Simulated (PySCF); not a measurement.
# Exercise with solution: oscillator strength and radiative lifetime

Ga(F)(OH)2(OH2) (FGaH₄O₃), SMILES O.[F][Ga]([OH])[OH] (of its parts, which are bonded in the computed structure), neutral, multiplicity 1.

Geometry optimised at B3LYP-D3(BJ)/def2-SVP. Other conformers were not sampled.

TDDFT-CAM-B3LYP/def2-SVPD in PySCF 2.14.0 puts the first singlet state with f over 0.02 at 7.01 eV (vertical), with the transition dipole (0.444, 0.248, -0.516) in atomic units.

### Question
Find the oscillator strength, the wavelength and the radiative lifetime that this transition would have in vacuum if emission retraced absorption.

### Answer

|μ|² = 0.5249 au, so |μ| = 1.84 D. ΔE = 7.01/27.211 = 0.2576 hartree. f = (2/3) ΔE |μ|² = 0.090 (the program prints 0.090).
λ = 1239.84/7.01 = 177 nm; ν = 56539 cm⁻¹.
Einstein's coefficient A = 0.6670 ν² f s⁻¹ (ν in cm⁻¹) = 1.9e8 s⁻¹, so τ = 1/A = 5.2 ns. This state is S2; the lower singlet has f = 0.007. The figure is the radiative limit of this one transition; relaxation, internal conversion, crossing to triplets and a medium change what is measured.
